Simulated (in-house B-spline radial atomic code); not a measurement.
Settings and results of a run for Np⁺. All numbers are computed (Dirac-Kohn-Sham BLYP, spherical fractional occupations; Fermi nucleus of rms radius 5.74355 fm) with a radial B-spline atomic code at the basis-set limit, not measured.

Command:
```bash
python run_scf.py task.json out
```
Settings (nuclear radius in fm, mass in u):
```
Z                93
configuration    [Rn] 5f4 6d1 7s1
hamiltonian      dirac
method           b88,lyp
spin_polarised   False
nucleus          fermi
rms_radius       5.74355
atomic_mass      237.04817
speed_of_light   137.035999084
```

Output (hartree, bohr):
```
 radial grid: 80 intervals, B-splines of order 8, outer radius 60 bohr

 iter        energy (Eh)    residual
    1      -28851.396169    1.59e+00
    2      -28856.530326    3.91e-01
    3      -28860.731791    7.85e-02
    4      -28861.031066    2.48e-02
    5      -28861.054801    1.60e-02
    6      -28861.062968    3.56e-03
    7      -28861.063142    2.21e-03
    8      -28861.063380    3.94e-04
    9      -28861.063388    4.77e-06
   10      -28861.063388    5.37e-07

 total energy                    -28861.06339
 kinetic                           35499.8769
 electron-nucleus                 -74597.0697
 Hartree                           10725.3554
 exchange-correlation               -489.2260

 first-order corrections (not in the total)
   Gaunt                            43.7793
   retardation                      -4.6128
   frequency dependence             -1.0478
   self-energy                      35.5683
   Uehling                          -9.0244
   Wichmann-Kroll                    0.4860
   recoil                            0.0377

 orbital      occ     eigenvalue          <r>       <r^2>       <1/r>     <1/r^2>       r_max    small
 1s1/2      2.000     -4364.0134    0.0134426 0.000254198     124.836     42998.9    0.007972  1.30e-01
 2s1/2      2.000      -818.6715    0.0556154  0.00373666     31.6485     6904.51     0.04778  3.08e-02
 2p1/2      2.000      -790.6287    0.0449371  0.00256507     31.6393     2223.19     0.03397  3.10e-02
 2p3/2      4.000      -642.1769    0.0553032  0.00372851     23.0766     731.915     0.04303  2.61e-02
 3s1/2      2.000      -207.5853     0.144847   0.0241732     11.5063      1635.3      0.1349  1.06e-02
 3p1/2      2.000      -194.6239     0.135912    0.021669     11.4234     545.925      0.1247  1.06e-02
 3p3/2      4.000      -160.3246     0.154548   0.0277773     9.15855     182.507      0.1427  9.13e-03
 3d3/2      4.000      -139.5351     0.133169   0.0208124     9.06258     103.599      0.1096  9.02e-03
 3d5/2      6.000      -132.6147     0.138656   0.0224347     8.61032     91.3122      0.1144  8.66e-03
 4s1/2      2.000       -53.4145     0.314589    0.111875     4.93454      448.65         0.3  3.86e-03
 4p1/2      2.000       -47.5160     0.312573    0.111345      4.8279     148.258      0.2957  3.77e-03
 4p3/2      4.000       -38.5242     0.349353    0.138644     4.04896     50.1782      0.3305  3.21e-03
 4d3/2      4.000       -29.0627     0.345641    0.137681     3.87025     27.3004      0.3181  3.00e-03
 4d5/2      6.000       -27.4139      0.35661     0.14632     3.71136     24.0862      0.3281  2.86e-03
 5s1/2      2.000       -12.1211     0.653655    0.477765     2.19771     116.751      0.6218  1.26e-03
 5p1/2      2.000        -9.8047     0.678844    0.517583     2.08716     36.8586      0.6388  1.16e-03
 5p3/2      4.000        -7.6451     0.758028    0.644964     1.79733     12.6722      0.7109  9.68e-04
 4f5/2      6.000       -14.9723     0.344837    0.139178     3.44878     14.4286      0.2783  2.52e-03
 4f7/2      8.000       -14.5386     0.350232    0.143417     3.38911     13.8816      0.2827  2.47e-03
 5d3/2      4.000        -4.2359     0.846502    0.813899     1.57539     6.02818      0.7664  7.72e-04
 5d5/2      6.000        -3.9145     0.874495     0.86867     1.51532      5.3134      0.7899  7.30e-04
 6s1/2      2.000        -2.0421      1.43994     2.31656    0.927108     23.8369        1.32  3.07e-04
 6p1/2      2.000        -1.3674      1.60864     2.90984    0.820776     6.54573       1.438  2.45e-04
 6p3/2      4.000        -1.0142      1.85062     3.85754    0.697678      2.1588       1.635  1.85e-04
 5f5/2      1.714        -0.3904      1.38286      2.3765    0.973798     1.68902       1.011  3.28e-04
 5f7/2      2.286        -0.3548      1.42825     2.55113    0.945659      1.5877       1.031  3.12e-04
 6d3/2      0.400        -0.3003      2.85471     9.50639    0.448227    0.551768       2.257  7.47e-05
 6d5/2      0.600        -0.2780      3.00479     10.5352    0.424382    0.469625       2.371  6.69e-05
 7s1/2      1.000        -0.3463      3.71217     15.4257    0.338491     3.03355       3.278  4.52e-05
```

Run time, properties included: 2.8 s on 1 thread of Arm Neoverse V2, with other jobs on the host.

For the Dirac Hamiltonian the kinetic term is c α·p + (β - 1)c².
